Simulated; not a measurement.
Reaction (redistribution): `[CH3][Al]1[CH2][CH2]1` + `OB([SiH3])CI` → `I[CH2][Al]1[CH2][CH2]1` + `CB(O)[SiH3]`

Gas-phase electronic energies from the program, PBE0-D4/def2-TZVP geometries. CBS: MP2 limit from def2 TZ/QZ plus the TZ coupled-cluster correction, frozen cores. Functionals use def2-TZVPP. Elements past krypton have def2 core potentials. For I outer-core shells are correlated without core-valence functions, which leaves a few kJ/mol of doubt a bond. One conformer a species, not always the lowest. Close contacts that the SMILES don't draw, and that count in the energies: Al···I 2.87 Å in `I[CH2][Al]1[CH2][CH2]1`.

Problem. Is it downhill or uphill in electronic energy at CCSD(T)/CBS, and by how much? (An estimate is asked.)

Solution. The program gave: Nearly level: ΔE = -0.01 eV.

Problem. What do these levels give: ωB97X-V, r2SCAN, MP2/def2-QZVPP, SCS-MP2/def2-QZVPP, HF/CBS(def2), MP2/CBS(def2)? (Best estimate.)

Solution. The program gave: ωB97X-V 0.01, r2SCAN -0.03, MP2/def2-QZVPP 0.01, SCS-MP2/def2-QZVPP 0.01, HF/CBS(def2) 0.02, MP2/CBS(def2) 0.01 eV.

Largest T1 diagnostic among the species: 0.013.

The D4 term adds +0.03 eV with B3LYP and +0.02 eV with PBE0; it sums over pairs of atoms, weighted by their polarisabilities, and B3LYP, whose exchange is more repulsive, gets the larger term.

B3LYP here is the variant with VWN-RPA as its local correlation; programs differ in this.

Wall-clock times of runs on species here (11 atoms): PBE0-D4/def2-TZVPP single point (4 runs), 3.4 to 4.2 s each; MP2/def2-QZVPP single point (4 runs), 22 to 36 s each; PBE0-D4/def2-TZVP relaxation (4 runs), 29 to 63 s each; CCSD(T)/def2-TZVPP single point (4 runs), 4.4 to 8 min each. They ran on 2 to 4 threads of various Arm Neoverse and Intel Xeon processors. The hosts were shared with other jobs. The program was a development build.
